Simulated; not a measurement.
Reactions of `FBN([SiH3])[SiH3]`.

Computed with an electronic-structure code on PBE0-D4/def2-TZVP structures; ΔE is electronic, products minus reactants. CCSD(T)/CBS is the MP2 limit (def2-TZVPP, def2-QZVPP) plus CCSD(T) − MP2 in def2-TZVPP, frozen cores. This one scheme is used for every species. DFT in def2-TZVPP. For Br outer-core shells are correlated without core-valence functions, which leaves a few kJ/mol of doubt a bond. Scalar relativity is left out up to krypton. One conformer a species, not always the lowest.

| reaction | r2SCAN-D4 (kJ/mol) | ωB97M-V (kJ/mol) | PBE0-D4 (kJ/mol) |
| --- | --- | --- | --- |
| `FBN([SiH3])[SiH3]` + `O[Si]F` → `F[Si]O[SiH3]` + `FBN[SiH3]` | -52 | -51 | -48 |
| `FBN([SiH3])[SiH3]` + `CCO` → `CCO[SiH3]` + `FBN[SiH3]` | -45 | -43 | -40 |
| `FBN([SiH3])[SiH3]` + `O[SiH3]` → `FBO[SiH3]` + `[SiH3]N[SiH3]` | -27 | -26 | -25 |
| `FBN([SiH3])[SiH3]` + `C=C(N)[SiH3]` → `C=C([SiH3])NBF` + `[SiH3]N[SiH3]` | -10 | -11 | -12 |
| `FBN([SiH3])[SiH3]` + `O[SiH](Br)O[SiH3]` → `[SiH3]O[SiH](Br)O[SiH3]` + `FBN[SiH3]` | -59 | -58 | -56 |
| `FBN([SiH3])[SiH3]` + `OC(O)(O)F` → `OC(O)(F)O[SiH3]` + `FBN[SiH3]` | -41 | -41 | -37 |
| `FBN([SiH3])[SiH3]` + `NB(O)O[SiH3]` → `NB(O[SiH3])O[SiH3]` + `FBN[SiH3]` | -45 | -43 | -42 |
| `FBN([SiH3])[SiH3]` + `[SiH3]Cl` → `FB[SiH2]Cl` + `[SiH3]N[SiH3]` | 155 | 159 | 149 |
| `FBN([SiH3])[SiH3]` + `COB(O)S` → `COB(S)O[SiH3]` + `FBN[SiH3]` | -41 | -39 | -37 |
| `FBN([SiH3])[SiH3]` + `O[SiH2][SiH3]` → `FBO[SiH2][SiH3]` + `[SiH3]N[SiH3]` | -30 | -30 | -28 |

Problem. Give the CCSD(T)/CBS values in the same order. (An estimate is asked.)

Solution. The calculation gave: -51, -42, -25, -11, -59, -39, -42, 156, -40, -29 kJ/mol.

Largest T1 diagnostic: 0.015, for `O[Si]F`.

Wall-clock times of runs on species here (4 to 14 atoms): PBE0-D4/def2-TZVPP single point (23 runs), 0.9 to 4.3 s each on 2 to 4 threads, plus one NVIDIA H100 GPU for 3 of the runs; PBE0-D4/def2-TZVP vibrational analysis (16 runs), 13 s to 3 min each on 2 to 4 threads. They ran on various AMD EPYC, Arm Neoverse and Intel Xeon processors (where recorded). Some hosts and some GPUs were shared, and the program was a development build.
